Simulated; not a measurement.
Species: Rf. Configuration: [Rn] 5f14 6d2 7s2. Calculated with a radial shooting solver on a logarithmic mesh with Libxc functionals: scalar-relativistic Kohn-Sham, BP86, spin-polarised, spherical densities, finite nucleus; open shells are filled with parallel spins first (spin-orbit coupling, left out, can overturn this in heavy ions); Fermi nuclear charge, rms radius 5.95 fm (estimated from 0.836 A^(1/3) + 0.57 fm).

Radial electron density D(r) = 4 pi r^2 rho(r):

| r (bohr) | D(r) (e/bohr) | spin D(r) |
|---|---|---|
| 0.002029 | 88.32 | -0.0000101 |
| 0.002794 | 113.9 | -0.0000203 |
| 0.003848 | 138.1 | -0.0000442 |
| 0.005257 | 154.1 | -0.0000979 |
| 0.007239 | 156.8 | -0.000218 |
| 0.00997 | 145.7 | -0.000447 |
| 0.01373 | 135.2 | -0.000755 |
| 0.01876 | 148.2 | -0.000740 |
| 0.02583 | 188.4 | 0.00104 |
| 0.03557 | 212.5 | 0.00751 |
| 0.04899 | 185.7 | 0.0202 |
| 0.06746 | 170.7 | 0.0301 |
| 0.09216 | 205.7 | 0.0167 |
| 0.1269 | 182.0 | -0.0105 |
| 0.1748 | 137.4 | 0.0107 |
| 0.2407 | 159.0 | 0.0399 |
| 0.3288 | 106.4 | 0.000370 |
| 0.4528 | 59.28 | 0.0592 |
| 0.6236 | 57.44 | 0.0611 |
| 0.8588 | 36.13 | -0.0574 |
| 1.183 | 19.16 | 0.268 |
| 1.616 | 8.667 | 0.756 |
| 2.225 | 3.162 | 0.822 |
| 3.064 | 1.450 | 0.529 |
| 4.22 | 0.6060 | 0.213 |
| 5.765 | 0.1440 | 0.0526 |
| 7.939 | 0.01479 | 0.00685 |
| 10.93 | 0.0006880 | 0.000466 |

D(r) has 5 maxima, at r = 0.00652, 0.0350, 0.101, 0.241, 0.553 bohr, and minima at 0.0141, 0.0623, 0.173, 0.475 bohr, inside which lie 1.80, 10.66, 30.29, 63.09 electrons.

Cost: the run behind this took 0.44 s (wall time) on one thread (processor not recorded).
